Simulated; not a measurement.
`Cl[SiH2][SbH2]` + `C=N[SiH2][SiH2]O` → `C=N[SiH2][SbH2]` + `O[SiH2][SiH2]Cl`  (redistribution)

Isolated molecules relaxed with PBE0-D4/def2-TZVP; ΔE leaves out vibrations. CBS: MP2 limit from def2 TZ/QZ plus the TZ coupled-cluster correction, frozen cores. Functionals use def2-TZVPP. B3LYP here is the variant with VWN-RPA as its local correlation; programs differ in this. def2 core potentials past Kr. For Sb outer-core shells are correlated without core-valence functions, which leaves a few kJ/mol of doubt a bond. Each species was taken in one conformer, which may not be the lowest.

`Cl[SiH2][SbH2]`:

Z-matrix (Å, degrees):
```
Si
Sb 1 2.569
Cl 1 2.060 2 113.2
H 1 1.484 2 109.7 3 -120.1
H 1 1.484 2 109.7 3 120.1
H 2 1.707 1 90.3 3 45.6
H 2 1.707 1 90.3 3 -46.1
```

`C=N[SiH2][SiH2]O`:

Z-matrix (Å, degrees):
```
Si
N 1 1.756
Si 1 2.349 2 99.3
H 1 1.496 2 112.6 3 -123.7
H 1 1.487 2 106.8 3 116.8
C 2 1.258 1 125.5 3 124.5
O 3 1.652 1 104.2 2 29.8
H 3 1.486 1 114.1 2 148.4
H 3 1.491 1 110.5 2 -90.0
H 6 1.101 2 124.0 1 3.1
H 6 1.096 2 120.4 1 -177.1
H 7 0.963 3 113.3 1 -18.5
```

`C=N[SiH2][SbH2]`:

Z-matrix (Å, degrees):
```
Si
N 1 1.743
Sb 1 2.586 2 117.6
H 1 1.486 2 107.0 3 -121.8
H 1 1.486 2 107.0 3 121.9
C 2 1.256 1 126.8 3 -0.2
H 3 1.710 1 91.3 2 -46.0
H 3 1.710 1 91.3 2 45.3
H 6 1.096 2 120.0 1 -180.0
H 6 1.101 2 124.2 1 0.0
```

`O[SiH2][SiH2]Cl`:

Z-matrix (Å, degrees):
```
Si
Si 1 2.349
O 1 1.649 2 108.5
H 1 1.490 2 108.1 3 121.9
H 1 1.483 2 112.3 3 -117.8
Cl 2 2.078 1 104.0 3 -42.4
H 2 1.485 1 114.2 3 73.8
H 2 1.485 1 114.4 3 -159.7
H 3 0.960 1 116.5 2 44.0
```

```
           species  B3LYP-D4 energy (Eh)
  `Cl[SiH2][SbH2]`            -992.54854
`C=N[SiH2][SiH2]O`            -751.46221
 `C=N[SiH2][SbH2]`            -626.36833
 `O[SiH2][SiH2]Cl`           -1117.64457
```

Task: Work out ΔE.

Result: ΔE = (-626.36833) + (-1117.64457) − (-992.54854) − (-751.46221) = -0.00215 Eh = -5.6 kJ/mol. CCSD(T)/CBS gives -6.3 kJ/mol.

Largest T1 diagnostic among the species: 0.014.

Wall times of runs on species here (7 to 12 atoms): PBE0-D4/def2-TZVPP single point (4 runs), 2.3 to 3.6 s each; B3LYP-D4/def2-TZVPP single point (4 runs), 3.8 to 6 s each; PBE0-D4/def2-TZVP relaxation (4 runs), 22 to 84 s each; CCSD(T)/def2-TZVPP single point (4 runs), 42 s to 3.3 min each; PBE0-D4/def2-TZVP vibrational analysis (3 runs), 93 s to 3 min each. They ran on 2 to 4 threads of Arm Neoverse V1 or Arm Neoverse V2 (where recorded). Some hosts were shared, so the times are rough. The program was a development build.
